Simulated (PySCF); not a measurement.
## Identify the compound

An unknown has the formula C$_{4}$H$_{11}$NOSi$_{2}$. Its calculated NMR data are:

1H NMR (600 MHz, computed): δ 7.12 (m, 1H), 6.00 (m, 1H), 5.07 (br s, 1H), 4.45 (s, 3H), 4.25 (d, 3H), 3.21 (d, 2H).

13C{1H} NMR (computed): δ 177.5 (C), 160.4 (CH), 125.6 (CH), 47.6 (CH2).

Method: geometry: GFN2-xTB, shielding tensors at PBE0/pcSseg-1 (GIAO), in PySCF (rapidly exchanging positions averaged, one conformer, in vacuum, no relativistic terms).

δ = σ(ref) − σ, references computed at the same level: TMS for 1H (σref 31.72), 13C (σref 186.93).

Problem. Which candidate is it?
A. [SiH3]N([SiH3])C1=COCC1
B. O=C(C/C=C\[SiH3])N[SiH3]
C. CNC(=O)[SiH2]/C=C/[SiH3]

Solution. B. 

The formula gives 2 degrees of unsaturation (no ring in the answer). 4 carbon signals for 4 carbons: no two carbons are equivalent. Carbon types of the structure: 1 × C, 2 × CH, 1 × CH2, leaving 7 H on heteroatoms. δC 177.5: amide carbonyl carbon; it is a carbonyl in resonance with an O or N lone pair, the region of acids, esters and amides. δC 160.4, 125.6: alkene CH; the olefinic region. δC 47.6: sp3 CH2 α to a carbonyl; the adjacent C=O deshields it moderately. δH 7.12, 6.00: hydrogen on an alkene CH; olefinic region. δH 5.07: hydrogen on an amide-type nitrogen; exchangeable; this is the value without hydrogen bonding to other molecules.

The others: [SiH3]N([SiH3])C1=COCC1 would give 4 signals for carbon-bound and other non-exchanging H, not 5; CNC(=O)[SiH2]/C=C/[SiH3] has carbons computed at 181.1, 159.5, 147.8, 23.9, with a different DEPT pattern.

OH/NH shifts are gas-phase values; hydrogen bonding in solution moves them, usually downfield. Shifts are as computed. Against solution values, carbons near 30 ppm lie about +3 ppm off and those near 130 ppm about +5 ppm. Of 1309 compounds with measured shifts, 239 miss one by over three times the rms of a fit or turn the order of signals round; such compounds aren't used in these exercises. The C=O carbon of an acid or of an amide with N–H lies up to 10 ppm further downfield in solution, through hydrogen bonding that the calculation lacks. No couplings were computed; multiplicities are counted from neighbouring protons, with m where these are inequivalent, close in shift, in a saturated or five-membered ring or joined by F or P, and br s for small geminal =CH2 splittings.

Timing: 3 timed runs behind this (PBE0/pcSseg-1 NMR shielding; inputs of 19 atoms) took 52 to 89 s of wall time each, on one thread of Arm Neoverse N1 or Arm Neoverse V1. The hosts were shared, so the times are rough.
